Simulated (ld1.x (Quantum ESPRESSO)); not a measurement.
## u(r) = r·R(r): atom against pseudo-atom (U (Z = 92))

Columns: radius, all-electron u(r) and pseudo u(r) of the 6s shell (level -54.01 eV) of uranium in the configuration [Xe] 4f14 5d10 5f3 6s2 6p6 6d1 7s1 7p0; PBEsol, scalar-relativistic, TM scheme, ld1.x (Quantum ESPRESSO) 7.5.

```json
{"r (bohr)": "0.178", "all-electron": "-0.1125", "pseudo": "-0.0445"}
{"r (bohr)": "0.355", "all-electron": "-0.0162", "pseudo": "-0.1058"}
{"r (bohr)": "0.533", "all-electron": "0.5574", "pseudo": "-0.2060"}
{"r (bohr)": "0.710", "all-electron": "0.2312", "pseudo": "-0.3667"}
{"r (bohr)": "0.888", "all-electron": "-0.3599", "pseudo": "-0.5916"}
{"r (bohr)": "1.065", "all-electron": "-0.7851", "pseudo": "-0.8254"}
{"r (bohr)": "1.243", "all-electron": "-0.9767", "pseudo": "-0.9761"}
{"r (bohr)": "1.420", "all-electron": "-0.9921", "pseudo": "-0.9917"}
{"r (bohr)": "1.598", "all-electron": "-0.9069", "pseudo": "-0.9069"}
{"r (bohr)": "1.775", "all-electron": "-0.7782", "pseudo": "-0.7782"}
{"r (bohr)": "1.953", "all-electron": "-0.6396", "pseudo": "-0.6396"}
{"r (bohr)": "2.130", "all-electron": "-0.5111", "pseudo": "-0.5111"}
{"r (bohr)": "2.308", "all-electron": "-0.3993", "pseudo": "-0.3993"}
{"r (bohr)": "2.485", "all-electron": "-0.3074", "pseudo": "-0.3074"}
{"r (bohr)": "2.662", "all-electron": "-0.2338", "pseudo": "-0.2338"}
{"r (bohr)": "2.840", "all-electron": "-0.1760", "pseudo": "-0.1760"}
{"r (bohr)": "3.018", "all-electron": "-0.1314", "pseudo": "-0.1314"}
{"r (bohr)": "3.195", "all-electron": "-0.0977", "pseudo": "-0.0977"}
{"r (bohr)": "3.373", "all-electron": "-0.0722", "pseudo": "-0.0722"}
{"r (bohr)": "3.550", "all-electron": "-0.0532", "pseudo": "-0.0532"}
{"r (bohr)": "3.728", "all-electron": "-0.0390", "pseudo": "-0.0390"}
{"r (bohr)": "3.905", "all-electron": "-0.0286", "pseudo": "-0.0286"}
{"r (bohr)": "4.083", "all-electron": "-0.0208", "pseudo": "-0.0208"}
{"r (bohr)": "4.260", "all-electron": "-0.0152", "pseudo": "-0.0152"}
{"r (bohr)": "4.438", "all-electron": "-0.0110", "pseudo": "-0.0110"}
{"r (bohr)": "4.615", "all-electron": "-0.0080", "pseudo": "-0.0080"}
```

(1) How many radial nodes do the two functions have?

(2) At about which radius was the pseudo-wave matched?

(3) Is the pseudo-wave norm-conserving?

## Answers

(1) The all-electron 6s function has n − l − 1 = 5 (the table is too coarse to show those close to the nucleus); the pseudo-wave has 0, since the states of the same l below it are removed with the core.

(2) 1.60 bohr. The columns agree to 0.0005 from 1.42 bohr on; several derivatives are matched, so the curves merge somewhat inside the radius.

(3) Yes: the TM scheme keeps the norm inside the radius equal to the all-electron one, which fixes the energy derivative of the logarithmic derivative at the level.

Time and hardware: the calculation behind this took 2.5 s on one thread (processor not recorded).
